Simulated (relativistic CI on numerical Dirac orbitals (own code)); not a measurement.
Fl CVII: computed level list

Calculated at this level of theory: Dirac-Coulomb-Breit CI, orbitals from a KLI potential per configuration, QED by a radiative potential, unscaled Slater integrals (own radial code, finite nucleus).

Configurations in the expansion (outside the closed core 1s2): 2s²2p⁴, 2s2p⁵, 2p⁶, 2s²2p³3s, 2s²2p³3p, 2s²2p³3d, 2p⁵3s, 2s2p⁴3s, 2p⁵3p, 2s²2p³4s, 2p⁵3d, 2s²2p³4p, 2s2p⁴3p, 2s²2p²3s², 2s²2p³4d, 2s²2p³4f, 2s2p⁴3d, 2s²2p²3s3p, 2s²2p³5s, 2s²2p²3s3d, 2s²2p³5p, 2s²2p²3p², 2s²2p³5d, 2s²2p³5f, 2s²2p³5g, 2s²2p²3p3d, 2s²2p²3d², 2s2p³3s², 2s2p⁴4s, 2s2p³3s3p, 2s2p⁴4p, 2s2p⁴4d, 2s2p⁴4f, 2s2p³3s3d, 2s2p³3p², 2s2p³3p3d. Levels of other configurations are missing.

The lowest level is 2s²2p⁴ ³P2, with 67 % of that term; Hund's rules for 2s²2p⁴ give ³P with J = 2, in agreement.

| No. | Configuration | Term | J | E (eV) | % | Next component (%) |
| --- | --- | --- | --- | --- | --- | --- |
| 1 | 2s²2p⁴ | ³P | 2 | 0.0 | 67 | 33 ¹D |
| 2 | 2s²2p⁴ | ¹S | 0 | 122.7 | 66 | 34 ³P |
| 3 | 2s²2p⁴ | ³P | 1 | 12308.4 | 100 |  |
| 4 | 2s²2p⁴ | ¹D | 2 | 12316.3 | 67 | 33 ³P |
| 5 | 2s2p⁵ | ³P° | 2 | 13039.8 | 100 |  |
| 6 | 2s2p⁵ | ¹P° | 1 | 13210.7 | 66 | 34 ³P° |
| 7 | 2p³(2P°)3s | ³P° | 2 | 19251.2 | 50 | 23 ⁵S° |
| 8 | 2p³(2P°)3s | ¹P° | 1 | 19269.6 | 33 | 28 ³D° |
| 9 | 2p³(2P°)3p | ³D | 2 | 19473.9 | 26 | 22 ¹D |
| 10 | 2p³(2P°)3p | ³P | 1 | 19477.3 | 33 | 19 ⁵P |
| 11 | 2p³(2P°)3p | ³D | 3 | 23037.4 | 52 | 23 ⁵P |
| 12 | 2p³(4S°)3p | ³P | 1 | 23040.4 | 34 | 29 ¹P |
| 13 | 2p³(2P°)3p | ³P | 2 | 23094.9 | 46 | 22 ¹D |
| 14 | 2p³(2D°)3p | ³P | 0 | 23148.1 | 67 | 33 ¹S |
| 15 | 2p³(2P°)3d | ³D° | 2 | 23237.8 | 33 | 28 ³F° |
| 16 | 2p³(2P°)3d | ³F° | 3 | 23247.3 | 27 | 24 ¹F° |
| 17 | 2p³(2P°)3d | ³D° | 1 | 23258.8 | 37 | 27 ³P° |
| 18 | 2p³(2P°)3d | ³P° | 0 | 23277.3 | 66 | 23 ⁵D° |
| 19 | 2p³(2P°)3d | ³F° | 4 | 23906.6 | 53 | 23 ⁵D° |
| 20 | 2p³(4S°)3d | ³D° | 2 | 23928.1 | 33 | 28 ³P° |
| 21 | 2p³(2P°)3d | ³D° | 3 | 23949.6 | 49 | 20 ¹F° |
| 22 | 2p³(2P°)3d | ¹P° | 1 | 23978.4 | 31 | 30 ³D° |
| 23 | 2s²2p⁴ | ³P | 0 | 24778.7 | 66 | 33 ¹S |
| 24 | 2s2p⁵ | ³P° | 0 | 25417.8 | 100 |  |
| 25 | 2s2p⁵ | ³P° | 1 | 25456.7 | 66 | 34 ¹P° |
| 26 | 2p⁶ | ¹S | 0 | 26338.1 | 99 |  |
| 27 | 2p³(2P°)4s | ³P° | 2 | 29707.4 | 50 | 23 ⁵S° |
| 28 | 2p³(2P°)4s | ¹P° | 1 | 29713.3 | 33 | 28 ³D° |
| 29 | 2p³(2P°)4p | ³D | 2 | 29795.1 | 26 | 22 ¹D |
| 30 | 2p³(2P°)4p | ³P | 1 | 29796.7 | 33 | 19 ⁵P |
| 31 | 2p³(2P°)4p | ³D | 3 | 31252.1 | 52 | 23 ⁵P |
| 32 | 2p³(4S°)4p | ³P | 1 | 31253.1 | 34 | 29 ¹P |
| 33 | 2p³(2P°)4p | ³P | 2 | 31267.6 | 46 | 22 ¹D |
| 34 | 2p³(2D°)4p | ³P | 0 | 31288.9 | 67 | 33 ¹S |
| 35 | 2p³(2P°)4d | ³D° | 2 | 31327.5 | 33 | 28 ³F° |
| 36 | 2p³(2P°)4d | ³F° | 3 | 31330.9 | 27 | 24 ¹F° |
| 37 | 2p³(2P°)4d | ³D° | 1 | 31334.9 | 37 | 27 ³P° |
| 38 | 2p³(2P°)4d | ³P° | 0 | 31342.1 | 66 | 23 ⁵D° |
| 39 | 2p³(4S°)3s | ⁵S° | 2 | 31557.9 | 54 | 36 ³D° |
| 40 | 2p³(2D°)3s | ³D° | 3 | 31567.1 | 99 |  |
| 41 | 2p³(4S°)3s | ³S° | 1 | 31580.8 | 55 | 44 ³D° |
| 42 | 2p³(2D°)3s | ¹D° | 2 | 31589.8 | 68 | 30 ³D° |
| 43 | 2p³(2P°)4d | ³F° | 4 | 31615.8 | 53 | 23 ⁵D° |
| 44 | 2p³(4S°)4d | ³D° | 2 | 31623.9 | 33 | 28 ³P° |
| 45 | 2p³(2P°)4d | ³D° | 3 | 31631.8 | 49 | 20 ¹F° |
| 46 | 2p³(2P°)4d | ¹P° | 1 | 31642.1 | 31 | 29 ³D° |
| 47 | 2p³(2P°)4f | ³F | 3 | 31650.2 | 33 | 31 ³G |
| 48 | 2p³(2P°)4f | ³G | 4 | 31653.3 | 27 | 25 ¹G |
| 49 | 2p³(2P°)4f | ³F | 2 | 31654.5 | 44 | 21 ³D |
| 50 | 2p³(2P°)4f | ³D | 1 | 31661.0 | 61 | 23 ⁵F |
| 51 | 2p³(2P°)3s | ³P° | 0 | 31696.4 | 100 |  |
| 52 | 2p³(2P°)3s | ³P° | 1 | 31697.2 | 66 | 33 ¹P° |
| 53 | 2p³(4S°)3p | ⁵P | 1 | 31764.4 | 46 | 22 ³D |
| 54 | 2p³(2D°)3p | ³F | 2 | 31766.3 | 32 | 29 ³P |
| 55 | 2p³(2D°)3p | ³F | 3 | 31769.9 | 44 | 33 ¹F |
| 56 | 2p³(2P°)4f | ³F | 4 | 31782.3 | 50 | 19 ¹G |
| 57 | 2p³(2P°)4f | ³G | 5 | 31783.2 | 53 | 23 ⁵F |
| 58 | 2p³(4S°)4f | ³F | 3 | 31784.0 | 33 | 31 ³D |
| 59 | 2p³(2P°)4f | ¹D | 2 | 31791.0 | 30 | 29 ³D |
| 60 | 2p³(2P°)3p | ³D | 1 | 31891.3 | 74 | 22 ¹P |
| 61 | 2p³(2D°)3p | ³P | 2 | 31902.5 | 47 | 22 ¹D |
| 62 | 2p³(2P°)3p | ³P | 0 | 32026.0 | 65 | 33 ¹S |
| 63 | 2s2p⁴(3P)<4P>3s | ⁵P | 3 | 32181.8 | 67 | 33 ³D |
| 64 | 2s2p⁴(3P)<4P>3s | ³P | 2 | 32253.4 | 56 | 21 ³D |
| 65 | 2s2p⁴(1S)<2S>3s | ³S | 1 | 32401.5 | 66 | 19 ⁵P |
| 66 | 2s2p⁴(3P)<4P>3p | ³D° | 3 | 32410.3 | 41 | 22 ⁵D° |
| 67 | 2s2p⁴(3P)<2P>3s | ¹P | 1 | 32420.1 | 36 | 34 ³D |
| 68 | 2s2p⁴(3P)<4P>3p | ⁵P° | 2 | 32420.7 | 28 | 26 ³P° |
| 69 | 2s2p⁴(3P)<2P>3s | ³P | 2 | 32445.8 | 59 | 21 ¹D |
| 70 | 2s2p⁴(1S)<2S>3s | ¹S | 0 | 32498.3 | 65 | 33 ³P |

Energies count from the lowest computed level; ° marks odd parity. Percentages are summed over parent terms; the parents shown are those of the largest component, closed shells are left out there, and <> holds an intermediate term.

The mean weight of the leading LS term, summed over parents, in these 70 levels is 52 %, and that of the leading jj configuration (from the same eigenvectors) 100 %, so jj coupling describes them better and the LS labels are nominal.

At this charge energies of transitions that change n are usually good to better than 1 %, and those within a shell (Δn = 0) to a few per cent.

LS names give the leading component of a level, which can be under half, so a name can repeat, a term be missing and a line seem to break the LS rules.

The run behind this took 4.7 s of wall time on one thread (processor not recorded).
